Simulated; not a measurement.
All-electron atom: Hs+ in [Rn] 5f12 6d6 7s2 7p1 (not the ground configuration). Method: Dirac Kohn-Sham, PBEsol, spin-unpolarised, spherical densities, finite nucleus; open shells are shared between the two j in proportion to 2j + 1; Fermi nuclear charge, rms radius 5.97 fm (estimated from 0.836 A^(1/3) + 0.57 fm); computed with a radial shooting solver on a logarithmic mesh with Libxc functionals.

Spin-orbit splittings of the eigenvalues, e(l+1/2) - e(l-1/2), with zeta = 2 splitting/(2l+1) and mean radii in bohr:

| shell | occ. | splitting (eV) | zeta (eV) | <r> j=l-1/2 | <r> j=l+1/2 |
|---|---|---|---|---|---|
| 2p | 6 | 8827 | 5885 | 0.03387 | 0.04655 |
| 3p | 6 | 2116 | 1411 | 0.1056 | 0.1282 |
| 3d | 10 | 378.1 | 151.3 | 0.1095 | 0.1158 |
| 4p | 6 | 594.0 | 396.0 | 0.2405 | 0.2823 |
| 4d | 10 | 99.62 | 39.85 | 0.2741 | 0.2855 |
| 4f | 14 | 28.86 | 8.246 | 0.2654 | 0.2707 |
| 5p | 6 | 165.8 | 110.5 | 0.4971 | 0.5804 |
| 5d | 10 | 24.15 | 9.659 | 0.6187 | 0.6444 |
| 5f | 12 | 4.771 | 1.363 | 0.7698 | 0.7877 |
| 6p | 6 | 33.35 | 22.23 | 1.084 | 1.309 |
| 6d | 6 | 2.756 | 1.102 | 1.716 | 1.827 |
| 7p | 1 | 3.505 | 2.337 | 2.926 | 3.659 |

The run behind this took 0.28 s (wall time) on one thread (processor not recorded).
